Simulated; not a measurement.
Am VI, 90 electrons, occupied as [Rn] 5f4 (the NIST ground configuration). Method: scalar-relativistic Kohn-Sham, BLYP, spin-polarised, spherical densities, finite nucleus; open shells are filled with parallel spins first (spin-orbit coupling, left out, can overturn this in heavy ions); Fermi nuclear charge, rms radius 5.9048 fm; computed with a radial shooting solver on a logarithmic mesh with Libxc functionals.

Normalised radial functions P(r) = r R(r), r in bohr:

r         6s down  5f down
0.001264   0.0892   0.0000
0.00146    0.0966   0.0000
0.001686   0.1042   0.0000
0.001947   0.1118   0.0000
0.002267   0.1197   0.0000
0.002618   0.1268   0.0000
0.003024   0.1331   0.0000
0.003492   0.1384   0.0000
0.004033   0.1420   0.0000
0.004657   0.1435   0.0000
0.005422   0.1421   0.0000
0.006261   0.1370   0.0000
0.007231   0.1276   0.0001
0.008351   0.1130   0.0001
0.009645   0.0925   0.0001
0.01114    0.0657   0.0002
0.01286    0.0324   0.0004
0.01498   -0.0091   0.0007
0.0173    -0.0532   0.0012
0.01997   -0.0995   0.0019
0.02307   -0.1441   0.0032
0.02664   -0.1820   0.0051
0.03077   -0.2072   0.0082
0.03582   -0.2124   0.0134
0.04136   -0.1907   0.0209
0.04777   -0.1393   0.0322
0.05517   -0.0588   0.0486
0.06371    0.0433   0.0718
0.07358    0.1522   0.1039
0.08566    0.2495   0.1490
0.09893    0.2975   0.2034
0.1143     0.2786   0.2684
0.1319     0.1821   0.3407
0.1524     0.0187   0.4137
0.176     -0.1748   0.4770
0.2049    -0.3476   0.5183
0.2366    -0.4154   0.5173
0.2733    -0.3458   0.4633
0.3156    -0.1389   0.3480
0.3645     0.1514   0.1722
0.4209     0.4294  -0.0531
0.4861     0.5882  -0.3059
0.5659     0.5434  -0.5700
0.6535     0.2891  -0.7839
0.7548    -0.1067  -0.9343
0.8717    -0.5311  -1.0061
1.007     -0.8684  -0.9989
1.163     -1.0425  -0.9248
1.353     -1.0318  -0.7954
1.563     -0.8767  -0.6460
1.805     -0.6501  -0.4908
2.085     -0.4209  -0.3467
2.408     -0.2365  -0.2259
2.781     -0.1142  -0.1344
3.237     -0.0441  -0.0692
3.738     -0.0146  -0.0321
4.317     -0.0038  -0.0127
4.986     -0.0008  -0.0042

6s down: eigenvalue -106.16 eV, 5 radial nodes at r = 0.0145, 0.0601, 0.155, 0.339, 0.728 bohr, <r> = 1.33 bohr, 90 % of the charge inside 1.88 bohr. 5f down (empty): eigenvalue -59.328 eV, 1 radial node at r = 0.408 bohr, <r> = 1.15 bohr, 90 % of the charge inside 1.78 bohr.

Cost: the run behind this needed 0.42 s on one thread (processor not recorded).
